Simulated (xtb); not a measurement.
xtb input (GFN2-xTB) for CuCl run as a triplet, an excited state (the molecule's ground state is a closed-shell singlet):

```bash
xtb mol.xyz --gfn 2 --ohess tight --chrg 0 --uhf 2
```
mol.xyz:
```
2

Cu    -0.62748741    -0.55450117    -0.56837182
Cl     0.62748045     0.55380990     0.58349389
```

Output:

```
-----------------------------------------------------------
     |                   =====================                   |
     |                           x T B                           |
     |                   =====================                   |
     |                         S. Grimme                         |
     |          Mulliken Center for Theoretical Chemistry        |
     |                    University of Bonn                     |
      -----------------------------------------------------------

   xtb is free software: you can redistribute it and/or modify it under
   the terms of the GNU Lesser General Public License as published by
   the Free Software Foundation, either version 3 of the License, or
   (at your option) any later version.

   xtb is distributed in the hope that it will be useful,
   but WITHOUT ANY WARRANTY; without even the implied warranty of
   MERCHANTABILITY or FITNESS FOR A PARTICULAR PURPOSE.  See the
   GNU Lesser General Public License for more details.

   Cite this work as:
   * C. Bannwarth, E. Caldeweyher, S. Ehlert, A. Hansen, P. Pracht,
     J. Seibert, S. Spicher, S. Grimme, WIREs Comput. Mol. Sci., 2020, 11,
     e01493. DOI: 10.1002/wcms.1493

   for GFN2-xTB:
   * C. Bannwarth, S. Ehlert and S. Grimme., J. Chem. Theory Comput., 2019,
     15, 1652-1671. DOI: 10.1021/acs.jctc.8b01176
   for GFN1-xTB:
   * S. Grimme, C. Bannwarth, P. Shushkov, J. Chem. Theory Comput., 2017,
     13, 1989-2009. DOI: 10.1021/acs.jctc.7b00118
   for GFN0-xTB:
   * P. Pracht, E. Caldeweyher, S. Ehlert, S. Grimme, ChemRxiv, 2019, preprint.
     DOI: 10.26434/chemrxiv.8326202.v1
   for GFN-FF:
   * S. Spicher and S. Grimme, Angew. Chem. Int. Ed., 2020, 59, 15665-15673.
     DOI: 10.1002/anie.202004239

   for ALPB and GBSA implicit solvation:
   * S. Ehlert, M. Stahn, S. Spicher, S. Grimme, J. Chem. Theory Comput.,
     2021, 17, 4250-4261. DOI: 10.1021/acs.jctc.1c00471

   for ddCOSMO and CPCM-X implicit solvation:
   * M. Stahn, S. Ehlert, S. Grimme, J. Phys. Chem. A,
     2023, XX, XXXX-XXXX. DOI: 10.1021/acs.jpca.3c04382

   for DFT-D4:
   * E. Caldeweyher, C. Bannwarth and S. Grimme, J. Chem. Phys., 2017,
     147, 034112. DOI: 10.1063/1.4993215
   * E. Caldeweyher, S. Ehlert, A. Hansen, H. Neugebauer, S. Spicher,
     C. Bannwarth and S. Grimme, J. Chem. Phys., 2019, 150, 154122.
     DOI: 10.1063/1.5090222
   * E. Caldeweyher, J.-M. Mewes, S. Ehlert and S. Grimme, Phys. Chem. Chem. Phys.
     2020, 22, 8499-8512. DOI: 10.1039/D0CP00502A

   for sTDA-xTB:
   * S. Grimme and C. Bannwarth, J. Chem. Phys., 2016, 145, 054103.
     DOI: 10.1063/1.4959605

   in the mass-spec context:
   * V. Asgeirsson, C. Bauer and S. Grimme, Chem. Sci., 2017, 8, 4879.
[...]

Topologies differ in total number of bonds
Writing topology from bond orders to xtbtopo.mol

molecular dipole:
                 x           y           z       tot (Debye)
 q only:       -0.460      -0.406      -0.422
   full:        0.221       0.195       0.202       0.908
molecular quadrupole (traceless):
                xx          xy          yy          xz          yz          zz
 q only:        0.006       0.000       0.007      -0.010      -0.008      -0.012
  q+dip:       -0.380      -2.646       0.279      -2.744      -2.424       0.101
   full:       -0.536      -3.740       0.396      -3.882      -3.428       0.140

           -------------------------------------------------
          |                Geometry Summary                 |
           -------------------------------------------------

      molecular mass/u    :       98.9989775
   center of mass at/Å    :       -0.1858312      -0.1644554      -0.1629977
  moments of inertia/u·Å² :        0.1341262E-13   0.1023625E+03   0.1023625E+03
rotational constants/cm⁻¹ :        0.1256848E+16   0.1646857E+00   0.1646857E+00

 * 1 selected distances

     #   Z          #   Z                                           value/Å
     0   0          0   0                                         0.0000000 (max)

 * 0 distinct bonds (by element types)

   Z      Z             #   av. dist./Å        max./Å        min./Å

           -------------------------------------------------
          |               Frequency Printout                |
           -------------------------------------------------
 vibrational frequencies (cm⁻¹)
eigval :        0.00     0.00     0.00     0.00     0.00   248.63
 reduced masses (amu)
   1: 53.49   2: 53.49   3: 53.49   4: 45.51   5: 45.51   6: 45.51
 IR intensities (km·mol⁻¹)
   1:  0.00   2:  0.00   3:  0.00   4:  0.34   5:  0.35   6:  1.89
 Raman intensities (Ä⁴*amu⁻¹)
   1:  0.00   2:  0.00   3:  0.00   4:  0.00   5:  0.00   6:  0.00
 output can be read by thermo (or use thermo option).
 writing <g98.out> molden fake output.
 recommended (thermochemical) frequency scaling factor: 1.0
           -------------------------------------------------
          |             Thermodynamic Functions             |
           -------------------------------------------------

cin symmetry found (for desy threshold:  0.10E+00) used in thermo

          ...................................................
          :                      SETUP                      :
          :.................................................:
          :  # frequencies                           1      :
          :  # imaginary freq.                       0      :
          :  linear?                              true      :
          :  only rotor calc.                    false      :
          :  symmetry                              cin      :
          :  rotational number                       1      :
          :  scaling factor                  1.0000000      :
          :  rotor cutoff                   50.0000000 cm⁻¹ :
          :  imag. cutoff                  -20.0000000 cm⁻¹ :
          :.................................................:

    mode    ω/cm⁻¹     T·S(HO)/kcal·mol⁻¹    T·S(FR)/kcal·mol⁻¹   T·S(vib)
   ------------------------------------------------------------------------
       1    248.63    -0.51886 ( 99.84%)    -0.58110 (  0.16%)    -0.51896
   ------------------------------------------------------------------------

   temp. (K)  partition function   enthalpy   heat capacity  entropy
                                   cal/mol     cal/K/mol   cal/K/mol   J/K/mol
 298.15  VIB   1.43                  306.483      1.764      1.741
         ROT  0.126E+04              592.502      1.987     16.171
Note: The following floating-point exceptions are signalling: IEEE_UNDERFLOW_FLAG IEEE_DENORMAL
normal termination of xtb
         INT  0.180E+04              898.985      3.751     17.912
         TR   0.953E+27             1481.254      4.968     39.670
         TOT                        2380.2387     8.7192    57.5820   240.9232

       T/K    H(0)-H(T)+PV         H(T)/Eh          T*S/Eh         G(T)/Eh
   ------------------------------------------------------------------------
    298.15    0.379315E-02    0.435958E-02    0.273591E-01   -0.229995E-01
   ------------------------------------------------------------------------

         :::::::::::::::::::::::::::::::::::::::::::::::::::::
         ::                  THERMODYNAMIC                  ::
         :::::::::::::::::::::::::::::::::::::::::::::::::::::
         :: total free energy          -8.304332696040 Eh   ::
         ::.................................................::
         :: total energy               -8.281333200353 Eh   ::
         :: zero point energy           0.000566427048 Eh   ::
         :: G(RRHO) w/o ZPVE           -0.023565922735 Eh   ::
         :: G(RRHO) contrib.           -0.022999495687 Eh   ::
         :::::::::::::::::::::::::::::::::::::::::::::::::::::

optimized geometry written to: xtbopt.xyz

           -------------------------------------------------
          | TOTAL ENERGY               -8.281333200353 Eh   |
          | TOTAL ENTHALPY             -8.276973621476 Eh   |
          | TOTAL FREE ENERGY          -8.304332696040 Eh   |
          | GRADIENT NORM               0.000000857048 Eh/α |
          | HOMO-LUMO GAP               4.995966787221 eV   |
           -------------------------------------------------

------------------------------------------------------------------------
------------------------------------------------------------------------
 total:
 SCF:
 ANC optimizer:
 analytical hessian:
```
